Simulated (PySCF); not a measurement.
Distorted geometries of [Er(C6H6)H2]+

[Er(C6H6)H2]+ (singlet in the valence; each metal's 4f electrons, 11 of them, lie in its core potential, out of spins and levels). PySCF 2.14.0, RKS B3LYP, Er lcecp-1-SVP with ECP57, C def2-SVP, H def2-SVP; non-relativistic Hamiltonian with scalar-relativistic core potentials where named; density fitting; no spin-orbit coupling. Relaxed geometry:

```xyz
15

Er    0.0000    0.3350   -0.7722
C     1.2191    0.7446    1.7645
C     0.0000    1.4410    1.8592
C    -1.2191    0.7446    1.7645
C    -1.2199   -0.6561    1.6062
C     0.0000   -1.3519    1.5368
C     1.2199   -0.6561    1.6062
H     2.1669    1.2843    1.8361
H     0.0000    2.5242    2.0116
H    -2.1669    1.2843    1.8361
H    -2.1643   -1.1995    1.5421
H     0.0000   -2.4367    1.4067
H     2.1643   -1.1995    1.5421
H     1.5528   -0.6840   -1.2894
H    -1.5528   -0.6840   -1.2894
```

**Question.** Order these distorted geometries by energy above the relaxed one, lowest first.
A.
```xyz
15

Er    0.0129    0.3046   -0.7453
C     1.1525    0.8006    1.7723
C     0.0236    1.4475    1.8900
C    -1.1721    0.7162    1.7599
C    -1.2680   -0.6296    1.5750
C     0.0310   -1.3684    1.4991
C     1.2219   -0.6369    1.6008
H     2.1134    1.3110    1.7961
H     0.0219    2.4812    2.0340
H    -2.1786    1.2677    1.8502
H    -2.1937   -1.1991    1.5620
H     0.0288   -2.4190    1.4052
H     2.1891   -1.1829    1.5491
H     1.5573   -0.7203   -1.2926
H    -1.5401   -0.6825   -1.2949
```
B.
```xyz
15

Er    0.0181    0.3375   -0.8546
C     1.3115    0.7448    1.8024
C    -0.0118    1.3977    1.9317
C    -1.2500    0.7404    1.7467
C    -1.2447   -0.6487    1.6554
C     0.0576   -1.3626    1.4527
C     1.2539   -0.6709    1.5249
H     2.1462    1.2610    1.9020
H    -0.0306    2.5095    1.9073
H    -2.2203    1.2876    1.7969
H    -2.2252   -1.1687    1.6084
H     0.0237   -2.3871    1.4766
H     2.1629   -1.1326    1.5887
H     1.5470   -0.7619   -1.2950
H    -1.5383   -0.6557   -1.2832
```
C.
```xyz
15

Er    0.0052    0.3542   -0.8055
C     1.2185    0.7085    1.7327
C    -0.0316    1.4589    1.8790
C    -1.1872    0.7534    1.7677
C    -1.2478   -0.6564    1.5524
C    -0.0100   -1.3664    1.5079
C     1.1852   -0.6726    1.6400
H     2.1913    1.2465    1.8425
H     0.0332    2.5348    2.0416
H    -2.1836    1.3248    1.8109
H    -2.1388   -1.1834    1.5661
H     0.0126   -2.4366    1.3834
H     2.1470   -1.1898    1.5504
H     1.5152   -0.6931   -1.2652
H    -1.5093   -0.6924   -1.2430
```

**Answer.** C (0.37 eV), A (0.65 eV), B (1.13 eV).

**Question.** Which forces (eV/Å) act in the one that lies 1.13 eV up?

**Answer.** 
```
Er   0.31  0.02  0.56
C   -8.22 -2.99 -0.91
C    2.18  0.78 -1.57
C    0.25  0.18  0.62
C    1.62 -1.58 -1.29
C   -3.08  3.70  1.38
C   -1.32  2.97  1.11
H    4.34  2.54  0.52
H    0.09 -0.49  0.63
H    0.73 -0.21  0.01
H    0.76 -0.09  0.03
H    0.07 -2.89 -0.45
H    2.58 -1.89 -0.41
H   -0.08  0.08 -0.09
H   -0.22 -0.14 -0.13
```
Forces carry noise of the integration grid, about 0.01 to 0.03 eV/Å.

An lcecp potential fixes the number of 4f electrons, so in runs with it no electron can move into or out of that shell.

Run times: 4 timed runs behind this (inputs of 15 atoms) needed 7 to 95 s of wall time each, on 4 threads of Arm Neoverse V1. The hosts were shared with other jobs, which can slow a run.
